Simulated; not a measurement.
A geometry optimisation was started from the structure below. C2H4N (intended: SMILES [CH2]N=C), bond C1-N2 stretched by 0.5 A.

```xyz
7

C      1.3903    -0.2055    -0.3283
N     -0.1696     0.6351    -0.0988
C     -1.3268     0.2386     0.3060
H      1.4835    -1.2824    -0.4620
H      2.2777     0.3965    -0.4156
H     -2.1774     0.8552     0.0710
H     -1.4779    -0.6374     0.9277
```
Charge 0, spin multiplicity 2.

**Question.** Does this structure survive relaxation with CAM-B3LYP/def2-TZVP, unrestricted, and what comes out?

**Answer.** After 9 energy evaluations the energy has fallen by 57.3 kcal/mol and the intended bonds are there. Against the start: Newly counted as bonds: C1–N2 (1.79 → 1.31 Å). The end point (C2v): minimum.

Final geometry:
```xyz
7

C      1.1053    -0.0727    -0.2450
N      0.0442     0.6953    -0.1828
C     -1.0980     0.1882     0.2146
H      1.0716    -1.1305     0.0252
H      2.0440     0.3532    -0.5738
H     -1.9690     0.8283     0.2632
H     -1.1984    -0.8617     0.4986
```

At the end point <S²> = 0.79. Bonds are judged by distance (1.2 times the sum of covalent radii, 1.32 for bridging hydrogen, 1.5 where pieces are held stiffly; atoms across a flat four-ring of two O, N, S or halogen bridges, and doubly bridged s-block atoms, are not joined).
